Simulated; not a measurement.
Reaction (ligand exchange at the Si–N bond): `C=CCN[SiH3]` + `OB(F)F` → `FB(F)O[SiH3]` + `C=CCN`

Computed with an electronic-structure code on PBE0-D4/def2-TZVP structures; ΔE is electronic, products minus reactants. CCSD(T)/CBS adds triple-zeta CCSD(T) − MP2 to the extrapolated MP2 energy (def2 sets, frozen cores). This one scheme is used for every species. DFT in def2-TZVPP. One conformer a species, not always the lowest.

| species | CAM-B3LYP energy (Eh) |
| --- | --- |
| `C=CCN[SiH3]` | -463.95165 |
| `OB(F)F` | -300.60057 |
| `FB(F)O[SiH3]` | -591.34354 |
| `C=CCN` | -173.22343 |

(1) Work out ΔE.

Largest T1 diagnostic among the species: 0.012.

Answers

(1) ΔE = (-591.34354) + (-173.22343) − (-463.95165) − (-300.60057) = -0.01475 Eh = -38.7 kJ/mol. CCSD(T)/CBS gives -35.5 kJ/mol.

Leaving LDA and LC-ωPBE aside and taking each functional with its dispersion term where it has one, the values, not all of them listed here, spread over 14.8 kJ/mol, from BHLYP-D4 to revPBE-D4. LDA lies +7.3 kJ/mol from PBE without D4. From BLYP to BHLYP (50 % exact exchange), in def2-TZVPP and without D4, ΔE moves by −4.4 kJ/mol. In def2-TZVPP, CCSD(T) changes the Hartree–Fock value by +14.2 kJ/mol (the triples alone add +2.3 kJ/mol) and MP2 changes it by +16.3 kJ/mol.

Wall-clock times of runs on species here (5 to 14 atoms): revPBE-D4/def2-TZVPP single point (4 runs), 0.65 to 2.9 s each; PBE0-D4/def2-TZVP vibrational analysis (4 runs), 20 s to 4.2 min each. They ran on 2 to 4 threads of Intel Xeon Platinum 8259CL (where recorded). Some hosts were shared, and the program was a development build.
